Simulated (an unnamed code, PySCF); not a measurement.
O₂Se, charge +1, doublet, geometry from GFN2-xTB (a state made from the parent by changing its charge; the spin is typed, not shown lowest). Base run: CASSCF(5,6)/6-31G run with PySCF.

Input for PySCF:
```python
from pyscf import gto, scf, mcscf
import numpy

mol = gto.M(
    atom='''
O    -1.282020   -0.604343    0.046284
Se   -0.015737    0.244394   -0.023268
O     1.348902   -0.434332    0.052605
''',
    basis='6-31g',
    charge=1,
    spin=1,
    verbose=4,
)

mf = scf.ROHF(mol)
mf.kernel()
mc = mcscf.CASSCF(mf, 6, 5)
mc.fix_spin_(ss=0.75)
mc.kernel()
occ = numpy.linalg.eigvalsh(mc.fcisolver.make_rdm1(mc.ci, mc.ncas, mc.nelecas))[::-1]
ss = mc.fcisolver.spin_square(mc.ci, mc.ncas, mc.nelecas)[0]
print('natural occupations', occ.round(4), ' <S^2>', round(ss, 4))
```

Programs used: unnamed code, PySCF; a row that names a program was run with it.

The base run was repeated with changes; each row names its change, and settings that it needs were set with it.

```tsv
change	ΔE vs base (mEh)	natural occupations	<S^2> of the state
base	0.000	1.95 1.89 1.00 0.11 0.04 0.00	0.75
code = unnamed	[?]	-	-
code = unnamed; correction = SC-NEVPT2, all electrons	-413.1	-	-
active space = 7 electrons, 9 orbitals	-50.223	1.96 1.96 1.89 1.01 0.11 0.04 0.03 0.00 0.00	0.75
active space = 3 electrons, 4 orbitals	48.034	1.85 1.00 0.15 0.00	0.75
correction = SC-NEVPT2	[?]	1.95 1.89 1.00 0.11 0.04 0.00	0.75
active space = 7 electrons, 5 orbitals	32.304	1.95 1.87 1.84 1.13 0.22	0.75
state_average = 2 states	33.008	-	-
orbitals = fixed (CASCI); correction = SC-NEVPT2	-426.9	1.96 1.94 1.02 0.06 0.01 0.01	0.75
fix_spin_ = off	0.000	1.95 1.89 1.00 0.11 0.04 0.00	0.75
conv_tol = 1e-5	[?]	[?]	0.75
```

**Question.** Complete the blanks.

**Answer.** 
- code = unnamed, ΔE vs base (mEh): -4.752
- correction = SC-NEVPT2, ΔE vs base (mEh): -377.0
- conv_tol = 1e-5, ΔE vs base (mEh): 18.627
- conv_tol = 1e-5, natural occupations: 1.92 1.90 1.04 0.10 0.03 0.01

With conv_tol = 1e-5 the optimisation stopped on other, higher-energy orbitals than the base run's, as the occupations show: the step belongs to this run's path and is not the usual cost of that threshold. The unnamed code ended below the base run, so the base is not the lowest CASSCF(5,6) solution either.

Active orbitals are taken around the Fermi level unless the row says otherwise; CASSCF can end in different local minima, and two programs can end on different orbitals. State-averaged rows give the lowest state.

Open shells are given as the SCF converged; they aren't shown to be the lowest states, and a large step between rows can be another state.
